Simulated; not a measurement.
All-electron atom: Bh+ in [Rn] 5f14 6d3.75 7s2 7p0.25 (fractional occupations, a model configuration). Method: Dirac Kohn-Sham, BLYP, spin-unpolarised, spherical densities, finite nucleus; open shells are shared between the two j in proportion to 2j + 1; Fermi nuclear charge, rms radius 5.97 fm (estimated from 0.836 A^(1/3) + 0.57 fm); computed with a radial shooting solver on a logarithmic mesh with Libxc functionals.

Unscreened Slater integrals over Kohn-Sham orbitals (hartree). Large and small components are both included.

\begin{tabular}{lr}
integral & value \\ \hline
F0(7p3/2,7p3/2) & 0.22182 \\
F2(7p3/2,7p3/2) & 0.12110 \\
F0(7p3/2,7p1/2) & 0.24284 \\
G2(7p3/2,7p1/2) & 0.11720 \\
F0(7p3/2,6d5/2) & 0.26850 \\
F2(7p3/2,6d5/2) & 0.095682 \\
G1(7p3/2,6d5/2) & 0.053211 \\
G3(7p3/2,6d5/2) & 0.040426 \\
F0(7p3/2,6d3/2) & 0.27116 \\
F2(7p3/2,6d3/2) & 0.089838 \\
G1(7p3/2,6d3/2) & 0.041941 \\
G3(7p3/2,6d3/2) & 0.033529 \\
F0(7p1/2,7p1/2) & 0.27501 \\
F0(7p1/2,6d5/2) & 0.32051 \\
G3(7p1/2,6d5/2) & 0.080253 \\
F0(7p1/2,6d3/2) & 0.32530 \\
G1(7p1/2,6d3/2) & 0.10006 \\
F0(6d5/2,6d5/2) & 0.43162 \\
F2(6d5/2,6d5/2) & 0.22635 \\
F4(6d5/2,6d5/2) & 0.14981 \\
F0(6d5/2,6d3/2) & 0.44631 \\
F2(6d5/2,6d3/2) & 0.23364 \\
G2(6d5/2,6d3/2) & 0.23261 \\
G4(6d5/2,6d3/2) & 0.15423 \\
F0(6d3/2,6d3/2) & 0.46283 \\
F2(6d3/2,6d3/2) & 0.24356 \\
\end{tabular}

Timing: the calculation behind this took 0.24 s of wall time on one thread (processor not recorded).
